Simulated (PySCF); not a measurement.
Sn(H)2(Cl)(OMe) (CH5ClOSn), SMILES C[O][SnH2][Cl].

Coordinates come from a PBE0-D3(BJ)/def2-SVP optimisation. The def2 effective core potentials stand for the cores of Sn; spin–orbit coupling is left out. One conformer was computed; it need not be the lowest.

Two levels are set side by side: PBE/def2-TZVP (PySCF) and r2SCAN/def2-TZVP (PySCF). Same geometry, gas phase. Differences are taken from unrounded values.

| quantity | r2SCAN | PBE | PBE minus r2SCAN |
|---|---|---|---|
| orbital gap (eV) | 5.03 | 4.44 | -0.60 |
| highest occupied level (eV) | -6.69 | -6.37 | 0.33 |
| lowest empty level (eV) | -1.66 | -1.93 | -0.27 |
| dipole moment (D) | 2.01 | 1.91 | -0.10 |
| mean polarisability (bohr³) | 66.5 | 68.6 | 2.1 |

Rough cost on one machine, each run with all the roots and properties that it gave: r2SCAN against PBE about 3 times.
